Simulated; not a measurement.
Results of a calculation; reference values are marked as such.
Pa54+, 37 electrons, occupied as [Kr] 4d1.

Level of theory: Dirac Kohn-Sham, PBE, spin-unpolarised, spherical densities, finite nucleus; open shells fill j = l - 1/2 first; Fermi nuclear charge, rms radius 5.6995 fm (a radial shooting solver on a logarithmic mesh with Libxc functionals).

Energy parts (eV):
part                       energy
total                  -682107.83
kinetic                 842097.52
electron-nucleus      -1642424.05
Hartree                 127731.55
exchange-correlation     -9512.85

Orbitals (lengths in bohr, moments of r in powers of bohr; r(90%) holds 90 % of the orbital's charge):
orbital  occ.  eigenvalue (eV)      <r>  r(90%)      <r^2>  small-component weight
1s1/2       2        -115577.0  0.01388  0.0257  0.0002703                1.24e-01
2s1/2       2        -23888.60  0.05745  0.0908   0.003980                2.92e-02
2p1/2       2        -23157.99  0.04657  0.0787   0.002746                2.94e-02
2p3/2       4        -19527.77  0.05662  0.0920   0.003906                2.50e-02
3s1/2       2        -8094.116   0.1477   0.218    0.02511                1.03e-02
3p1/2       2        -7767.810   0.1387   0.209    0.02250                1.02e-02
3p3/2       4        -6906.775   0.1558   0.233    0.02817                8.99e-03
3d3/2       4        -6396.529   0.1342   0.208    0.02102                8.83e-03
3d5/2       6        -6218.749   0.1392   0.214    0.02251                8.51e-03
4s1/2       2        -3814.650   0.2969   0.421    0.09941                4.55e-03
4p1/2       2        -3669.263   0.2918   0.418    0.09680                4.47e-03
4p3/2       4        -3382.738   0.3168   0.452     0.1138                4.07e-03
4d3/2       1        -3160.261   0.3031   0.442     0.1053                3.91e-03
4d5/2       0        -3100.852   0.3099   0.451     0.1099                3.81e-03
4f5/2       0        -2846.187   0.2795   0.412    0.08801                3.49e-03
4f7/2       0        -2827.386   0.2825   0.416    0.08978                3.45e-03
5s1/2       0        -2209.395   0.5048   0.700     0.2853                2.49e-03
5p1/2       0        -2138.650   0.5041   0.704     0.2859                2.45e-03
5p3/2       0        -2011.279   0.5365   0.747     0.3235                2.29e-03

The highest occupied level is 4d3/2 at -3160.3 eV. For comparison, the ionisation energy in NIST's Atomic Spectra Database is 3193 eV (theoretical). In exact Kohn-Sham theory the highest level is minus the ionisation energy, but local and semilocal functionals leave it too shallow, through self-interaction and a potential that decays too fast; potentials with the right tail come closer.

Beside tabulated values, note that spin-unpolarised runs miss the spin-polarisation part of the exchange energy of open shells.

Cost: the run behind this needed 0.09 s of wall time on one thread (processor not recorded).
